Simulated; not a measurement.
Born–Oppenheimer molecular dynamics of Ge2H6 (8 atoms, charge 0, multiplicity 1). It goes on from the last frame of an earlier run, with new velocities.

All numbers below come from an electronic-structure code, RHF/def2-SVP.

* ensemble: NVT, Langevin thermostat
* time step: 0.5 fs
* steps asked: 100
* set temperature: 100 K
* friction: 0.02 /fs
* seed: 222681

Frames 1 fs apart, positions in Å, forces in eV/Å.

Velocities at 15 fs (Å/ps):

```
Ge 1.96 0.74 -2.43
H -8.76 -38.05 12.21
H 18.07 -7.79 16.27
H 12.10 -5.47 8.29
Ge -1.87 0.65 0.19
H -9.46 -25.58 -12.50
H 17.56 6.52 -5.72
H 9.66 1.57 -18.25
```

```xyz
8
Properties=species:S:1:pos:R:3:forces:R:3 time_fs=15 energy_less_start_eV=-0.283 T=268
Ge 0.031 0.017 -0.038 0.41 0.30 -0.23
H 0.487 -0.102 1.410 -0.23 -0.05 0.35
H 1.357 0.322 -0.771 -0.28 -0.10 -0.21
H -0.946 1.182 -0.237 0.08 0.19 0.14
Ge -1.190 -1.939 -0.815 0.05 -0.31 -0.62
H -2.386 -2.133 0.151 0.27 -0.21 -0.15
H -1.790 -1.650 -2.244 0.32 -0.18 0.61
H -0.215 -3.169 -0.898 -0.62 0.36 0.10
8
Properties=species:S:1:pos:R:3:forces:R:3 time_fs=16 energy_less_start_eV=-0.286 T=248
Ge 0.033 0.018 -0.040 0.61 0.02 0.11
H 0.477 -0.139 1.424 -0.29 0.03 0.09
H 1.373 0.315 -0.756 -0.34 -0.10 -0.20
H -0.934 1.177 -0.230 -0.03 0.36 0.12
Ge -1.192 -1.938 -0.815 0.14 -0.37 -0.66
H -2.393 -2.159 0.140 0.31 -0.17 -0.15
H -1.772 -1.645 -2.247 0.24 -0.16 0.55
H -0.209 -3.164 -0.916 -0.63 0.38 0.14
8
Properties=species:S:1:pos:R:3:forces:R:3 time_fs=17 energy_less_start_eV=-0.290 T=232
Ge 0.035 0.019 -0.042 0.73 -0.21 0.47
H 0.465 -0.175 1.440 -0.34 0.13 -0.20
H 1.385 0.309 -0.745 -0.37 -0.09 -0.18
H -0.925 1.176 -0.222 -0.10 0.46 0.11
Ge -1.194 -1.938 -0.815 0.22 -0.38 -0.61
H -2.398 -2.185 0.127 0.31 -0.12 -0.14
H -1.751 -1.640 -2.242 0.12 -0.13 0.39
H -0.211 -3.158 -0.931 -0.58 0.33 0.17
8
Properties=species:S:1:pos:R:3:forces:R:3 time_fs=18 energy_less_start_eV=-0.294 T=227
Ge 0.037 0.019 -0.044 0.73 -0.39 0.77
H 0.450 -0.209 1.453 -0.35 0.21 -0.42
H 1.392 0.300 -0.736 -0.34 -0.08 -0.19
H -0.915 1.180 -0.212 -0.12 0.52 0.09
Ge -1.195 -1.938 -0.815 0.28 -0.32 -0.51
H -2.401 -2.212 0.112 0.27 -0.08 -0.09
H -1.730 -1.637 -2.235 -0.01 -0.07 0.16
H -0.217 -3.147 -0.944 -0.45 0.21 0.18
8
Properties=species:S:1:pos:R:3:forces:R:3 time_fs=19 energy_less_start_eV=-0.296 T=211
Ge 0.040 0.019 -0.046 0.58 -0.49 0.99
H 0.433 -0.239 1.461 -0.33 0.29 -0.54
H 1.394 0.291 -0.728 -0.25 -0.05 -0.22
H -0.906 1.190 -0.201 -0.09 0.48 0.09
Ge -1.196 -1.938 -0.815 0.28 -0.19 -0.36
H -2.401 -2.238 0.099 0.22 -0.03 -0.05
H -1.710 -1.633 -2.226 -0.15 -0.02 -0.08
H -0.228 -3.135 -0.952 -0.27 0.02 0.18
8
Properties=species:S:1:pos:R:3:forces:R:3 time_fs=20 energy_less_start_eV=-0.297 T=188
Ge 0.043 0.019 -0.047 0.29 -0.48 1.10
H 0.411 -0.264 1.462 -0.26 0.33 -0.55
H 1.393 0.280 -0.724 -0.12 -0.02 -0.26
H -0.898 1.205 -0.186 0.00 0.36 0.08
Ge -1.197 -1.938 -0.815 0.25 -0.03 -0.23
H -2.399 -2.263 0.088 0.17 0.01 -0.01
H -1.693 -1.628 -2.219 -0.26 0.01 -0.30
H -0.239 -3.123 -0.954 -0.06 -0.19 0.16
8
Properties=species:S:1:pos:R:3:forces:R:3 time_fs=21 energy_less_start_eV=-0.294 T=190
Ge 0.045 0.020 -0.048 -0.08 -0.42 1.13
H 0.384 -0.283 1.457 -0.16 0.35 -0.45
H 1.387 0.268 -0.721 0.05 0.02 -0.32
H -0.891 1.222 -0.171 0.10 0.21 0.06
Ge -1.198 -1.938 -0.816 0.19 0.16 -0.13
H -2.396 -2.287 0.078 0.10 0.05 0.04
H -1.681 -1.624 -2.213 -0.34 0.04 -0.46
H -0.250 -3.113 -0.952 0.15 -0.40 0.13
8
Properties=species:S:1:pos:R:3:forces:R:3 time_fs=22 energy_less_start_eV=-0.284 T=196
Ge 0.048 0.020 -0.050 -0.49 -0.31 1.08
H 0.356 -0.296 1.447 -0.04 0.33 -0.27
H 1.381 0.255 -0.723 0.22 0.06 -0.37
H -0.881 1.243 -0.154 0.21 0.03 0.03
Ge -1.200 -1.938 -0.816 0.13 0.31 -0.05
H -2.392 -2.312 0.068 0.03 0.09 0.09
H -1.671 -1.621 -2.209 -0.41 0.06 -0.60
H -0.262 -3.106 -0.948 0.34 -0.57 0.09
8
Properties=species:S:1:pos:R:3:forces:R:3 time_fs=23 energy_less_start_eV=-0.271 T=196
Ge 0.051 0.020 -0.051 -0.84 -0.15 0.97
H 0.328 -0.305 1.436 0.08 0.29 -0.06
H 1.376 0.241 -0.729 0.35 0.08 -0.39
H -0.873 1.264 -0.137 0.33 -0.16 -0.01
Ge -1.201 -1.938 -0.816 0.07 0.41 -0.07
H -2.389 -2.337 0.058 -0.03 0.14 0.13
H -1.668 -1.617 -2.209 -0.42 0.05 -0.62
H -0.272 -3.105 -0.943 0.47 -0.66 0.06
8
Properties=species:S:1:pos:R:3:forces:R:3 time_fs=24 energy_less_start_eV=-0.259 T=169
Ge 0.054 0.020 -0.052 -1.09 0.00 0.84
H 0.305 -0.313 1.424 0.19 0.25 0.15
H 1.373 0.231 -0.737 0.41 0.09 -0.39
H -0.863 1.284 -0.117 0.41 -0.31 -0.06
Ge -1.203 -1.938 -0.817 0.05 0.42 -0.24
H -2.386 -2.364 0.046 -0.10 0.18 0.18
H -1.669 -1.615 -2.216 -0.38 0.01 -0.51
H -0.278 -3.109 -0.937 0.51 -0.64 0.03
8
Properties=species:S:1:pos:R:3:forces:R:3 time_fs=25 energy_less_start_eV=-0.257 T=152
Ge 0.056 0.020 -0.054 -1.14 0.06 0.75
H 0.284 -0.316 1.419 0.28 0.21 0.26
H 1.375 0.221 -0.749 0.36 0.08 -0.33
H -0.848 1.297 -0.098 0.41 -0.36 -0.12
Ge -1.205 -1.938 -0.817 0.07 0.32 -0.45
H -2.385 -2.388 0.036 -0.12 0.23 0.20
H -1.672 -1.615 -2.227 -0.30 -0.05 -0.32
H -0.278 -3.119 -0.930 0.45 -0.49 0.01
8
Properties=species:S:1:pos:R:3:forces:R:3 time_fs=26 energy_less_start_eV=-0.257 T=170
Ge 0.058 0.021 -0.055 -1.05 0.09 0.62
H 0.266 -0.318 1.415 0.36 0.16 0.35
H 1.380 0.212 -0.763 0.22 0.05 -0.22
H -0.830 1.307 -0.079 0.38 -0.36 -0.18
Ge -1.206 -1.938 -0.818 0.13 0.10 -0.65
H -2.386 -2.411 0.029 -0.10 0.28 0.19
H -1.678 -1.614 -2.240 -0.22 -0.11 -0.11
H -0.273 -3.134 -0.922 0.28 -0.22 0.00
```

Of the whole run (50 fs, mean temperature of the second half 144 K): The mean temperature of the second half is 44 % above the set value. A run of 0.05 ps of so small a system gives no equilibrium averages.

Run time: 3.7 min on 1 thread of Intel(R) Xeon(R) Platinum 8375C CPU @ 2.90GHz (Ice Lake), on a shared host, peak memory 0.22 GiB.
